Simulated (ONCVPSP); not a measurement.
**What one change does to a pseudopotential (thorium (Th), ONCV)**

- Element: Th (Z = 90)
- Generator: ONCVPSP 4.0.1
- Type: optimised norm-conserving Vanderbilt (ONCV)
- Functional: LDA (Perdew-Zunger)
- Relativity: fully relativistic
- Frozen core: [Xe] 4f14 5d10
- Valence charge: 12
- Reference configuration: 6s2 6p6 6d2 7s2
- Partial waves: 6s+7s: rc 2.75 bohr, ncon 4, nbas 9, qcut 3.5 1/bohr, 3 projectors, debl 2.8 Ha; 6p: rc 2.00 bohr, ncon 4, nbas 8, qcut 3.6 1/bohr, 3 projectors, debl 0.5 Ha; 6d: rc 4.00 bohr, ncon 3, nbas 8, qcut 4.5 1/bohr, 2 projectors, debl 3.1 Ha; f scattering state at 0.19 Ha: rc 3.20 bohr, ncon 4, nbas 8, qcut 3.5 1/bohr, 1 projector
- Local potential: polynomial inside 1.60 bohr (lpopt 3, dvloc0 0 Ha)
- Core correction: Teter function, fcfact 3, rcfact 1.5

Open shells are filled in proportion to 2j + 1.

In the p channel the program set the typed energies aside and used -0.788, 0.250, 0.750 Ha (j = l + 1/2; the other j can differ). In the f channel the program set the typed energies aside and used -0.131 Ha (j = l + 1/2; the other j can differ).

All-electron outer shells of the reference configuration (LDA (Perdew-Zunger), scalar-relativistic, ld1.x):

```
shell  level (eV)  outermost node (bohr)  outermost maximum (bohr)
   6s      -46.16                   0.81                      1.40
   6p      -23.48                   0.92                      1.67
   7s       -4.57                   1.82                      3.49
   6d       -3.21                   1.13                      2.43
```

Change: s: rc 3.88.

Cutoffs: the cutoffs (Ha) at which the residual kinetic energy of the hardest occupied pseudo-wave falls to 1 and 0.1 mHa per electron; they do not see the model core or the augmentation charge, which bear on the density cutoff. Errors are all-electron minus pseudo energies relative to the spin-unpolarised reference configuration.

Question: How do hardness, ghosts and transferability respond?

Answer: The potential gets neither clearly harder nor softer (41 Ha and 52 Ha → 41 Ha and 52 Ha); both files keep a bound ghost (p); of the 4 tests that both files solve, the error grows in 3 and shrinks in 0 by more than 15 % and 0.3 meV (median size 12.5 → 27.0 meV). More of the atom is replaced by a form fitted at one configuration, so other configurations suffer.

| quantity | base | changed |
| --- | --- | --- |
| cutoff, loose | 41 Ha | 41 Ha |
| cutoff, tight | 52 Ha | 52 Ha |
| loose cutoff by channel | s 4.6 Ha, p 41 Ha, d 4.7 Ha | s 3.3 Ha, p 41 Ha, d 4.7 Ha |
| bound ghosts | p3/2 | p3/2 |
| GHOST(+) flags under 300 eV | s at 91.8 eV, p3/2 at 141.4 eV | s at 69.6 eV, p3/2 at 141.4 eV |
| error for 6s2 6p6 6d2 7s1, meV [ΔE 7.09 eV] | -2.7 | -4.2 |
| error for 6s2 6p6 6d2 7s0, meV [ΔE 19.56 eV] | -16 | -26 |
| error for 6s2 6p6 6d1 7s0, meV [ΔE 38.55 eV] | -8.7 | -28 |
| error for 5f1 6s2 6p6 6d1 7s2, meV [ΔE 0.32 eV] | +648 | +648 |
| p3/2: phases at 2.03 bohr within 0.05 rad from the reference energy up to (Ha; the scan ends near 5) | 3.6 | 3.6 |
| p1/2: phases at 2.03 bohr within 0.05 rad from the reference energy up to (Ha; the scan ends near 5) | to the end of the scan | to the end of the scan |
| d5/2: phases at 4.06 bohr within 0.05 rad from the reference energy up to (Ha; the scan ends near 5) | 0.4 | 0.4 |
| d3/2: phases at 4.06 bohr within 0.05 rad from the reference energy up to (Ha; the scan ends near 5) | 0.4 | 0.4 |
| f7/2: phases at 3.25 bohr within 0.05 rad from the reference energy up to (Ha; the scan ends near 5) | 0.1 | 0.1 |
| f5/2: phases at 3.25 bohr within 0.05 rad from the reference energy up to (Ha; the scan ends near 5) | 0.0 | 0.0 |
| rms error of d²Exc/dni dnj with the model core, mHa | 2.89 | 3.14 |

Base: These tests converged, but a pseudo level misses the all-electron one widely, so the file describes the atom poorly there or has found another state: 5f1 6s2 6p6 6d1 7s2: 5f by 1.2 eV. Changed file: These tests converged, but a pseudo level misses the all-electron one widely, so the file describes the atom poorly there or has found another state: 5f1 6s2 6p6 6d1 7s2: 5f by 1.2 eV. A true bound ghost makes a file unfit for plane-wave use even where its test errors are small: the radial tests pick states by their node count and pass the ghost by.

Timing: of two timed runs behind this, the shorter took 7.7 s of wall time and the longer 8.6 s, on one thread (processor not recorded).
